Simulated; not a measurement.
Basis-set extrapolation for C2H6N2Si, SMILES `C/N=C1\N[SiH2]1` (PBE0-D4/def2-TZVP geometry, frozen core, the Gaussian-basis code of the program). Multiplicity 1, RHF reference.

|  | def2-TZVPP | def2-QZVPP |
| --- | --- | --- |
| HF | -477.078064 | -477.096033 |
| MP2 correlation | -0.855475 | -0.913777 |
| CCSD(T) correlation | -0.929637 | not run |

Energies in hartree. Use E(X) = E(∞) + A·exp(−7.88·√X) for Hartree–Fock and E(X) = E(∞) + B·X^(−2.97) for correlation, with X = 3 and 4, and add CCSD(T) minus MP2 of the smaller set to the MP2 limit.

Task: What is the CCSD(T) energy at the basis-set limit?

Result: HF limit: -477.096033 + (-0.017969) × 0.13774 = -477.09851. MP2 limit: -0.913777 + (-0.058302) × 0.74074 = -0.95696. Higher-order term: -0.929637 − (-0.855475) = -0.07416. Total: -478.12963 hartree, 3.32 eV below CCSD(T)/def2-TZVPP.

Wall times of runs on this molecule (11 atoms): PBE0-D4/def2-TZVPP single point, 2.6 s; CCSD(T)/def2-TZVPP single point, 2.1 min. They ran on 4 threads of Arm Neoverse V2. The hosts were shared with other jobs. The program was a development build.
